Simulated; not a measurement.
Correlation energies from several functionals, in hartree. Species: Ca [Ar] 4s2; Sb [Kr] 4d10 5s2 5p3; B4+ 1s1; Po+ [Hg] 6p3; Bi3+ [Hg]. All-electron calculation, non-relativistic Kohn-Sham, exchange-only LDA, spin-polarised, spherical densities, point nucleus. Program: a radial shooting solver on a logarithmic mesh with Libxc functionals. Every spin shell is full or empty, so the densities are truly spherical. Functionals are evaluated on that one density, not self-consistently.

functional        Ca       Sb         B4+      Po+     Bi3+
PW92         -1.5741  -4.8305   -0.040457  -8.6955  -8.5214
VWN5         -1.5811  -4.8520   -0.040386  -8.7310  -8.5559
Wigner       -1.0182  -2.6476           0  -4.4273  -4.3533
PBE         -0.77105  -2.6985  -0.0061957  -5.1270  -5.0096
PBEsol      -0.89784  -3.0552  -0.0086990  -5.7371  -5.6044
PW91        -0.84404  -2.9155  -0.0083053  -5.5003  -5.3771
AM05         -1.4300  -4.5022   -0.035314  -8.2029  -8.0372
revTPSS     -0.79664  -2.7322           0  -5.1651  -5.0476
SCAN        -0.77219  -2.6993           0  -5.1587  -5.0390
Tao-Mo      -0.71437  -2.6053           0  -5.0125  -4.9015

Time and hardware: 5 timed runs behind this took 0.08 to 0.44 s of wall time each (median 0.31 s), on one thread (processor not recorded).
